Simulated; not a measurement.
The same path of FGeH3O3 + H2 (10 atoms, charge 0, multiplicity 1) was run 3 times with different band settings. Lost on the way: Ge1–F2, H6–H7. Made: Ge1–H7, F2–H6.

Level of theory: RKS B3LYP-D4/def2-SVP.

Relaxed end points:

```xyz
10
Properties=species:S:1:pos:R:3
Ge 0.302 -0.608 -0.130
F 0.807 1.008 -0.562
O 1.313 -1.171 1.183
O -1.378 -0.502 0.352
O 0.499 -1.662 -1.516
H -0.755 2.537 0.412
H -1.317 2.895 0.782
H 2.218 -1.368 0.905
H -1.579 0.327 0.811
H -0.111 -1.456 -2.237
```

```xyz
10
Properties=species:S:1:pos:R:3
Ge -0.580 0.646 0.401
F 2.020 -0.987 -0.640
O 0.854 0.415 1.383
O -1.831 -0.578 0.677
O 0.028 0.403 -1.300
H 1.344 -0.486 -1.105
H -1.214 2.022 0.567
H 1.509 -0.130 0.898
H -1.476 -1.404 1.034
H -0.655 0.099 -1.915
```

Common settings: movable images 5; climbing image yes; optimiser quadratic models (default); start path through a guess of the saddle point; iteration limit 60; end points relaxed.

| run | spring | force threshold |
| --- | --- | --- |
| 1 | 5.0 eV/Å² | 0.05 eV/Å |
| 2 | 5.0 eV/Å² | 0.2 eV/Å |
| 3 | 0.1 eV/Å² | 0.05 eV/Å |

Q: What does each run give, and how far can it be trusted?

A: Run 1: converged after 25 iterations, highest image 1.818 eV above the first end. Neighbouring images differ by up to 1.7 eV, so the band resolves the path poorly. A vibrational analysis at the climbing image gives one clearly imaginary mode, 1065i cm⁻¹: a first-order saddle point.
Run 2: converged after 18 iterations, highest image 1.820 eV above the first end. The threshold of 0.2 eV/Å is loose, so the images may lie well off the minimum-energy path. Neighbouring images differ by up to 1.7 eV, so the band resolves the path poorly. Another band between the same ends (5 images) ends at a top of the same energy, where a vibrational analysis finds 1 clearly imaginary mode.
Run 3: converged after 19 iterations, highest image 1.818 eV above the first end. Neighbouring images differ by up to 1.6 eV, so the band resolves the path poorly. Another band between the same ends (5 images) ends at a top of the same energy, where a vibrational analysis finds 1 clearly imaginary mode.
The orbitals stay closed-shell, which can raise the energy where a bond breaks towards radicals; this wasn't checked here.

Wall time of the runs: B3LYP-D4/def2-SVP vibrational analysis, 2.2 min; B3LYP-D4/def2-SVP relaxation (2 runs, 10 atoms), 2.1 to 2.3 min each; B3LYP-D4/def2-SVP path search (3 runs, 10 atoms), 4.7 to 6.3 min each. They ran on 2 threads of Arm Neoverse V1. Launch command: `dft run input.yaml --threads 2 --pin off --max-ram 3072MiB --backend cpu --events-out ev --progress --plain --runs-dir out`. This isn't a like-for-like benchmark. The hosts were shared, so the times are rough. The program was a development build.
